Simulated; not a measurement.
Reactions of CH5Al2F (`[CH3][AlH][AlH][F]`).

Program: an electronic-structure code. Geometries: PBE0-D4/def2-TZVP. ΔE: electronic, gas phase. CCSD(T)/CBS adds triple-zeta CCSD(T) − MP2 to the extrapolated MP2 energy (def2 sets, frozen cores). This one scheme is used for every species. Functionals use def2-TZVPP. B3LYP here is the variant with VWN-RPA as its local correlation; programs differ in this. def2 core potentials past Kr. For Sb, Se outer-core shells are correlated without core-valence functions, which leaves a few kJ/mol of doubt a bond. Scalar relativity is left out up to krypton. Each species was taken in one conformer, which may not be the lowest. Close contacts that the SMILES don't draw, and that count in the energies: H···Al 1.94 Å in `B[Se][AlH][CH3]`.

| reaction | B3LYP-D4 (eV) | CCSD/CBS(def2) (eV) | MP2/CBS(def2) (eV) | HF/CBS(def2) (eV) | CCSD(T)/CBS(def2) (eV) |
| --- | --- | --- | --- | --- | --- |
| `[CH3][AlH][AlH][F]` + `[SbH3]` → `[F][AlH][SbH2]` + `[CH3][AlH2]` | -0.61 | -0.65 | -0.80 | -0.60 | -0.66 |
| `[CH3][AlH][AlH][F]` + `N=C=O` → `[CH3][AlH][N]=C=O` + `[F][AlH2]` | -1.62 | -1.62 | -1.73 | -1.81 | -1.59 |
| `[CH3][AlH][AlH][F]` + BH₃ → `[BH2][AlH][AlH][CH3]` + H–F | 2.21 | 2.20 | 2.29 | 2.46 | 2.17 |
| `[CH3][AlH][AlH][F]` + `B[SeH]` → `B[Se][AlH][CH3]` + `[F][AlH2]` | -1.22 | -1.29 | -1.53 | -1.05 | -1.35 |

Largest T1 diagnostic: 0.018, for `N=C=O`.

Wall-clock times of runs on species here (2 to 11 atoms): PBE0-D4/def2-TZVPP single point (12 runs), 0.15 to 4.3 s each; PBE0-D4/def2-TZVP vibrational analysis (11 runs), 1.2 s to 3.4 min each. They ran on 2 to 4 threads of various Arm Neoverse and Intel Xeon processors (where recorded). Some hosts were shared with other jobs. The program was a development build.
